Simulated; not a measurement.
A geometry optimisation was started from the structure below. BBr3 (intended: SMILES BrB(Br)Br), positions of B1 and Br3 exchanged; pre-relaxed with PBE0/def2-TZVP. The geometry shown is the pre-relaxed one.

```xyz
4

B     -0.0383     2.0968    -1.0835
Br    -1.6880    -1.6163     0.0720
Br    -0.0086     0.4638    -0.2396
Br     1.7349    -0.9443     1.2510
```
Charge 0, spin multiplicity 1.

Method: frozen-core MP2/def2-TZVP, restricted.

Convergence was not reached. Cause: geometry relaxation did not converge after 150 steps: max|allowed force component| = 1.19e0 eV/Å (threshold 4.0e-3). More steps would not help: two Br atoms moved steadily away from a BBr fragment in opposite directions (to x = −28.4 and +28.5 Å in the last frame) while the energy kept falling. The fall is unphysical: restricted MP2 diverges as a closed shell is pulled apart into open-shell atoms and the HOMO–LUMO gap closes. Start from a geometry closer to equilibrium, with B at the centre.

It made 150 energy evaluations.
